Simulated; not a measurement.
Reaction (ligand exchange at a B–C bond): `OC[BH][AlH2]` + `O[SiH3]` → `[AlH2][BH]O[SiH3]` + CH₃OH

Calculated with an electronic-structure code (gas phase, PBE0-D4/def2-TZVP geometries, no zero-point term in ΔE). CCSD(T)/CBS adds triple-zeta CCSD(T) − MP2 to the extrapolated MP2 energy (def2 sets, frozen cores). This one scheme is used for every species. DFT in def2-TZVPP. Each species was taken in one conformer, which may not be the lowest.

```csv
level,ΔE (eV)
revPBE-D4,-1.25
B97M-V,-1.28
PBE,-1.24
MP2/def2-QZVPP,-1.35
```

**Question.** What does CCSD(T)/CBS give? (Best estimate.)

**Answer.** Computed: -1.33 eV. The listed levels differ from it by 0.08, 0.05, 0.09, -0.02 eV.

Largest T1 diagnostic among the species: 0.013.

In def2-TZVPP, CCSD(T) changes the Hartree–Fock value by +0.08 eV (the triples alone add −0.00 eV) and MP2 changes it by +0.08 eV. Leaving LDA and LC-ωPBE aside and taking each functional with its dispersion term where it has one, the values, not all of them listed here, spread over 0.15 eV, from BHLYP-D4 to revPBE-D4.

CCSD(T)/CBS has its own doubt, a few kJ/mol and more with outer-core shells, so smaller differences from it don't rank the levels.

Wall-clock times of runs on species here (6 to 10 atoms): revPBE-D4/def2-TZVPP single point (4 runs), 0.8 to 2.6 s each; CCSD(T)/def2-QZVPP single point, 87 s. They ran on 2 threads of Arm Neoverse V2 or Intel Xeon 6975P-C (where recorded). Some hosts were shared with other jobs. The program was a development build.
